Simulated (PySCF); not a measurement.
**Spin states and ions at one geometry of Pt(C2H4)2**

PySCF 2.14.0, RKS BP86, Pt def2-SVP with ECP60, C def2-SVP, H def2-SVP; non-relativistic Hamiltonian with scalar-relativistic core potentials where named; density fitting; no spin-orbit coupling; singlets restricted, open shells unrestricted. The geometry is relaxed for charge 0, singlet, vacuum:

```xyz
13

Pt    0.0000    0.0000    0.0000
C     0.4988    0.4988    2.0258
C    -0.4988   -0.4988    2.0258
H     0.2397    1.5577    2.2023
H     1.5577    0.2397    2.2023
H    -1.5577   -0.2397    2.2023
H    -0.2397   -1.5577    2.2023
C     0.4988   -0.4988   -2.0258
C    -0.4988    0.4988   -2.0258
H     0.2397   -1.5577   -2.2023
H     1.5577   -0.2397   -2.2023
H    -1.5577    0.2397   -2.2023
H    -0.2397    1.5577   -2.2023
```

Energies count from the relaxed state; an electron taken off or put on is at rest in vacuum. Charges and spins are Mulliken's.

Order these states by energy, lowest first.
A. charge -1, doublet, vacuum
B. charge 0, triplet, vacuum
C. charge +1, doublet, vacuum
D. charge 0, singlet, vacuum

D (0.00 eV), A (0.94 eV), B (3.75 eV), C (8.44 eV).

How do charge and spin on the first atom follow?


```
                     state  spin squared  charge on Pt1 (e)  spin on Pt1 (e)  dipole about the centre of mass (D)
 charge 0, singlet, vacuum          0.00              -0.29             0.00                                 0.00
 charge 0, triplet, vacuum          2.00              -0.18             1.23                                 2.22
charge +1, doublet, vacuum          0.75               0.13             0.91                                 0.00
charge -1, doublet, vacuum          0.75              -0.73             0.52                                 0.01
```

With an electron taken off (doublet) the charges change, summed by element, by Pt +0.42 e, C +0.04 e, H +0.54 e. The vertical ionisation energy is 8.44 eV, against −ε(HOMO) = 5.07 eV of the relaxed state. The level lies 3.4 eV too high, as is usual for semilocal functionals and global hybrids, which keep a self-interaction error.

With an electron put on (doublet) the charges change, summed by element, by Pt -0.44 e, C -0.07 e, H -0.49 e. The vertical electron affinity is -0.94 eV, against −ε(LUMO) = 1.51 eV of the relaxed state. The basis has no diffuse functions, which an added electron needs. The added electron's level lies above zero.

Open shells may have lower solutions than those found. Hard to converge, so the more doubtful: charge 0, triplet, vacuum.

Cost: 5 timed runs behind this (inputs of 13 atoms) took 11 s to 2.4 min of wall time each (median 42 s), on 2 threads of Intel Xeon Platinum 8375C (Ice Lake). The hosts were shared with other jobs.
